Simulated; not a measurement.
Reaction (cleavage of the B–B bond): `ClB(Cl)B(Cl)Cl` + `N=C=O` → `O=C=NB(Cl)Cl` + `ClBCl`

Isolated molecules relaxed with PBE0-D4/def2-TZVP; ΔE leaves out vibrations. CBS: MP2 limit from def2 TZ/QZ plus the TZ coupled-cluster correction, frozen cores. This one scheme is used for every species. Functionals use def2-TZVPP. One conformer a species, not always the lowest.

`ClB(Cl)B(Cl)Cl`:

Cartesian coordinates in Å:
```
Cl 1.696 0.610 1.401
B 0.763 0.354 -0.046
Cl 1.413 0.830 -1.589
B -0.763 -0.353 0.046
Cl -0.933 -2.082 -0.070
Cl -2.176 0.642 0.259
```

`N=C=O`:

```xyz
4

N    -0.355    0.549    0.398
C     0.239   -0.430    0.012
O     0.814   -1.410   -0.224
H    -0.698    1.290   -0.186
```

`O=C=NB(Cl)Cl`:

```xyz
6

O    -1.525   -1.833    1.214
C    -1.005   -1.007    0.593
N    -0.545   -0.139   -0.099
B     0.565    0.657   -0.427
Cl    2.084    0.487    0.424
Cl    0.426    1.835   -1.705
```

`ClBCl`:

```xyz
4

Cl    0.136   -1.620    0.392
B    -0.073    0.073    0.083
Cl    0.664    0.818   -1.299
H    -0.727    0.729    0.824
```

```tsv
level	ΔE (kJ/mol)
PBE-D4	-100.4
ωB97X-V	-109.0
BHLYP	-121.4
CCSD/def2-SVP	-123.7
MP2/def2-TZVPP	-114.5
SCS-MP2/def2-TZVPP	-115.0
SCS-MP2/def2-QZVPP	-114.0
CCSD/CBS(def2)	-108.6
```

Q: What does CCSD(T)/CBS give? (An estimate is asked.)

A: the program gave: -106.1 kJ/mol. The listed levels differ from it by 5.7, -2.9, -15.3, -17.6, -8.4, -8.9, -7.9, -2.5 kJ/mol.

Largest T1 diagnostic among the species: 0.018.

At CCSD(T), def2-SVP lies −15.8 kJ/mol from the extrapolated value and def2-TZVPP −2.0 kJ/mol. From BLYP to BHLYP (50 % exact exchange), in def2-TZVPP and without D4, ΔE moves by −9.7 kJ/mol. Leaving LDA and LC-ωPBE aside and taking each functional with its dispersion term where it has one, the values, not all of them listed here, spread over 16.5 kJ/mol, from BHLYP-D4 to revPBE-D4. LDA lies −4.0 kJ/mol from PBE without D4.

CCSD(T)/CBS has its own doubt, a few kJ/mol and more with outer-core shells, so smaller differences from it don't rank the levels.

Wall-clock times of runs on species here (4 to 6 atoms): revPBE-D4/def2-TZVPP single point (4 runs), 0.7 to 2.2 s each on 2 to 4 threads; PBE-D4/def2-TZVPP single point (4 runs), 1 to 2.8 s each on 2 to 4 threads; LC-wPBE/def2-TZVPP single point (3 runs), 1.2 to 3.1 s each on 2 to 4 threads; MP2/def2-QZVPP single point (2 runs), 9.5 to 21 s each on 4 threads; CCSD(T)/def2-TZVPP single point (4 runs), 3.2 to 66 s each on 2 to 4 threads; PBE0-D4/def2-TZVP vibrational analysis (4 runs), 13 to 69 s each on 2 to 4 threads. They ran on various AMD EPYC and Arm Neoverse processors (where recorded). Some hosts were shared with other jobs. The program was a development build.
